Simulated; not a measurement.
Values are calculated unless marked as measured or tabulated.
Md+, 100 electrons, occupied as [Rn] 5f13 7s1 (the NIST ground configuration).

Level of theory: scalar-relativistic Kohn-Sham, PBE, spin-unpolarised, spherical densities, finite nucleus; Fermi nuclear charge, rms radius 5.89 fm (estimated from 0.836 A^(1/3) + 0.57 fm) (a radial shooting solver on a logarithmic mesh with Libxc functionals).

Energy parts (eV):
total: -968947.44
kinetic: 1190488.20
electron-nucleus: -2499536.42
Hartree: 355359.54
exchange-correlation: -15258.76

Orbitals (lengths in bohr, moments of r in powers of bohr):
orbital,occ.,eigenvalue (eV),<1/r>,<r^2>
1s,2,-146216.5,146.7,0.0001988
2s,2,-28376.32,34.66,0.002931
2p,6,-22703.90,27.27,0.002774
3s,2,-7374.938,12.64,0.01883
3p,6,-5832.939,10.60,0.02105
3d,10,-4683.050,9.713,0.01770
4s,2,-1979.792,5.542,0.08519
4p,6,-1478.085,4.740,0.1023
4d,10,-1039.850,4.273,0.1105
4f,14,-599.5099,3.933,0.1040
5s,2,-460.4965,2.571,0.3457
5p,6,-299.1517,2.176,0.4484
5d,10,-148.4672,1.829,0.6042
6s,2,-68.6557,1.081,1.691
6p,6,-32.2271,0.8164,2.831
5f,13,-12.3419,1.246,1.466
7s,1,-9.6537,0.3599,13.46

The highest occupied level is 7s at -9.654 eV. For comparison, the ionisation energy in NIST's Atomic Spectra Database is 12.4 eV (semi-empirical). In exact Kohn-Sham theory the highest level is minus the ionisation energy, but local and semilocal functionals leave it too shallow, through self-interaction and a potential that decays too fast; potentials with the right tail come closer. Summed over all electrons, <r^2> = 66.02 bohr^2, which gives a Langevin (diamagnetic) susceptibility term of -52.3 x 10^-6 cm^3/mol. The electron density at the nucleus is 1.496e+07 e/bohr^3 (large components only). The density falls to 0.001 e/bohr^3 at r = 4.32 bohr.

Beside tabulated values, note that spin-unpolarised runs miss the spin-polarisation part of the exchange energy of open shells, and scalar-relativistic runs lack spin-orbit coupling.

The calculation behind this needed 0.24 s (wall time) on one thread (processor not recorded).
